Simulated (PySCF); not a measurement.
Al2(mu-NH2)2(Br)4 (Al2Br4H4N2), SMILES [NH2][Al]([Br])[Br].[NH2][Al]([Br])[Br] (of the two monomers; the molecule is their bridged dimer), neutral, multiplicity 1.

Geometry: B3LYP-D3(BJ)/def2-SVP. The isomer is the one that the SMILES or the coordinates give; other isomers of the formula were not compared. The values are those of a single conformer.

All values below come from r2SCAN/def2-SVP (PySCF).

Gas-phase values at a fixed geometry.

Computed frontier levels, gap, dipole moment and polarisability:
The highest occupied level is -7.41 eV and the lowest empty level is -0.69 eV. The orbital gap comes out as 6.71 eV, the dipole moment is 0.00 D and the quadrupole, principal values (traceless, Buckingham form, about the centre of nuclear charge) is -19.80, -6.14, 25.94 D·Å. The mean static polarisability is 111.6 bohr³ (16.54 Å³) and the polarisability, principal values is 83.3, 120.1, 131.6 bohr³.
